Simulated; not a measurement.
All-electron atom: Es+ in [Rn] 5f11 7s1.

Calculated with a radial shooting solver on a logarithmic mesh with Libxc functionals: scalar-relativistic Kohn-Sham, Slater X-alpha with alpha = 0.59, spin-unpolarised, spherical densities, finite nucleus; Fermi nuclear charge, rms radius 5.85 fm (estimated from 0.836 A^(1/3) + 0.57 fm).

Energy parts (eV):
| part | energy |
|---|---|
| total | -917238.20 |
| kinetic | 1114494.81 |
| electron-nucleus | -2356454.65 |
| Hartree | 337054.49 |
| exchange | -12332.85 |

Orbitals (lengths in bohr, moments of r in powers of bohr; r(max) is where P^2 peaks):
orbital,occ.,eigenvalue (eV),<1/r>,r(max),<r^4>,<r^2>
1s,2,-138753.2,140.6,0.007075,1.317e-07,0.0002118
2s,2,-26686.27,33.20,0.04303,0.00001737,0.003133
2p,6,-21559.43,26.53,0.03760,0.00001713,0.002922
3s,2,-6888.797,12.14,0.1225,0.0006115,0.02011
3p,6,-5489.948,10.29,0.1271,0.0007744,0.02225
3d,10,-4406.937,9.462,0.1043,0.0006048,0.01866
4s,2,-1826.385,5.322,0.2717,0.01194,0.09147
4p,6,-1371.097,4.582,0.2942,0.01727,0.1091
4d,10,-959.4472,4.134,0.2967,0.02127,0.1181
4f,14,-540.0749,3.795,0.2539,0.02194,0.1124
5s,2,-420.7320,2.462,0.5537,0.1956,0.3743
5p,6,-274.6999,2.094,0.6197,0.3325,0.4833
5d,10,-134.5671,1.754,0.6924,0.6501,0.6567
6s,2,-62.2620,1.036,1.165,4.911,1.838
6p,6,-29.1160,0.7864,1.426,14.51,3.062
5f,11,-8.6046,1.155,0.8536,8.303,1.774
7s,1,-8.3971,0.3425,3.120,337.0,14.85

The highest occupied level is 7s at -8.397 eV. For comparison, the ionisation energy in NIST's Atomic Spectra Database is 12.2 eV (semi-empirical). In exact Kohn-Sham theory the highest level is minus the ionisation energy, but local and semilocal functionals leave it too shallow, through self-interaction and a potential that decays too fast; potentials with the right tail come closer.

Beside tabulated values, note that spin-unpolarised runs miss the spin-polarisation part of the exchange energy of open shells, and scalar-relativistic runs lack spin-orbit coupling.

Run time: the run behind this took 0.16 s of wall time on one thread (processor not recorded).
